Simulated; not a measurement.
Someone proposes this structure and relaxes it. Cl4HSi2 (intended: SMILES Cl[SiH][Si](Cl)(Cl)Cl), bond Si3-Cl6 stretched by 1.4 A.

```xyz
7

Cl     2.6598    -1.4082    -0.0201
Si     1.3455    -0.0309    -0.6867
Si    -0.7704    -0.2425     0.1908
Cl    -1.0196    -0.7120     2.1588
Cl    -1.8173    -1.6487    -0.8418
Cl    -2.3651     2.7596    -0.3034
H      1.9669     1.2825    -0.4975
```
Charge 0, spin multiplicity 2.

Calculation: PBE0/def2-TZVP, unrestricted.

After 20 energy evaluations the energy has fallen by 80.9 kcal/mol and the intended bonds are there. Against the start: Newly counted as bonds: Si3–Cl6 (3.44 → 2.04 Å). The end point (C1): minimum.

Final geometry:
```xyz
7

Cl     2.3635    -1.4788    -0.2778
Si     1.2703     0.2019    -0.7100
Si    -0.9001     0.0013     0.1183
Cl    -0.9810    -0.2974     2.1363
Cl    -1.8501    -1.5527    -0.7949
Cl    -1.8781     1.7391    -0.3241
H      1.9753     1.3865    -0.1477
```

At the end point <S²> = 0.75. Bonds are judged by distance (1.2 times the sum of covalent radii, 1.32 for bridging hydrogen, 1.5 where pieces are held stiffly; atoms across a flat four-ring of two O, N, S or halogen bridges, and doubly bridged s-block atoms, are not joined).

The first relaxation and Hessian took about 13 core-minutes (a rough figure).
